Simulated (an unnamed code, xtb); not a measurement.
One start relaxed at several levels (xtb for GFN2-xTB, else the unnamed code in def2-TZVP; the unnamed code runs unrestricted): [Si(Me)2]+, ligands placed rigidly round Si1: linear.

```xyz
9

Si    -0.0089     0.0006     0.0011
C      0.5873     1.2643     1.3312
H      0.9339     0.7404     2.2213
H     -0.1759     1.9788     1.6443
H      1.4371     1.8332     0.9557
C     -0.6042    -1.2613    -1.3273
H     -0.6722    -0.7847    -2.3062
H     -1.5863    -1.6758    -1.0958
H      0.0892    -2.0957    -1.4242
```
Charge +1, spin multiplicity 2.

Saddle points are followed down their imaginary modes. Bonds are judged by distance (1.2 times the sum of covalent radii, 1.32 for bridging hydrogen, 1.5 where pieces are held stiffly; atoms across a flat four-ring of two O, N, S or halogen bridges, and doubly bridged s-block atoms, are not joined).

The multiplicity alone is fixed; the levels may sit in different spatial states.

```
level           first stationary point  lowering from it (kcal/mol)         final structure  point group  C–Si bonds (Å)   C–H bonds (Å)  lowest mode (cm⁻¹)  rough cost (core-s, shared machine)
--------  ----------------------------  ---------------------------  ----------------------  -----------  --------------  --------------  ------------------  -----------------------------------
GFN2-xTB  first-order saddle, 52i cm⁻¹                          0.1  same bonds, bent, 131°           C1           1.888  1.092 to 1.093                  39                                    -
PBE                            minimum                          0.0  same bonds, bent, 121°           C2           1.845  1.098 to 1.108                  59                                  300
PBE0                           minimum                          0.0  same bonds, bent, 121°           C2      (withheld)      (withheld)                  56                                  300
```

Problem. Estimate the withheld PBE0 entries.

Solution. 
- PBE0, C–Si bonds (Å): 1.833
- PBE0, C–H bonds (Å): 1.090 to 1.101

GFN2-xTB: This xTB method has no spin polarisation; the multiplicity only sets the occupations.
PBE, PBE0: At the end point <S²> = 0.75.
